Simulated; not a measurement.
Exchange energies: the exact (Fock) value of the Kohn-Sham orbitals and density-functional approximations, in hartree. Species: Hs+ [Rn] 5f14 6d5 7s2; Og [Rn] 5f14 6d10 7s2 7p6; H 1s1. All-electron calculation, non-relativistic Kohn-Sham, exchange-only LDA, spin-polarised, spherical densities, point nucleus. Program: a radial shooting solver on a logarithmic mesh with Libxc functionals. Every spin shell is full or empty, so the densities are truly spherical. Functionals are evaluated on that one density, not self-consistently.

| functional | Hs+ | Og | H |
|---|---|---|---|
| exact | -560.906 | -645.552 | -0.294561 |
| LDA | -542.30 | -624.79 | -0.25324 |
| B88 | -561.15 | -645.64 | -0.29320 |
| PBE | -559.04 | -643.26 | -0.28972 |
| PBEsol | -551.97 | -635.45 | -0.27691 |
| RPBE | -559.55 | -643.80 | -0.29474 |
| PW86 | -558.16 | -642.08 | -0.29504 |
| AM05 | -543.13 | -625.65 | -0.26274 |
| SOGGA | -551.94 | -635.41 | -0.27626 |
| G96 | -563.55 | -648.45 | -0.29435 |
| EV93 | -557.62 | -641.46 | -0.30718 |
| TPSS | -558.10 | -642.08 | -0.29521 |
| SCAN | -560.71 | -645.00 | -0.29523 |
| r2SCAN | -559.48 | -643.62 | -0.29523 |
| Tao-Mo | -556.26 | -640.11 | -0.29548 |
| MVS | -560.98 | -645.39 | -0.29530 |

Cost: 3 timed runs behind this needed 0.05 to 0.31 s of wall time each, on one thread (processor not recorded).
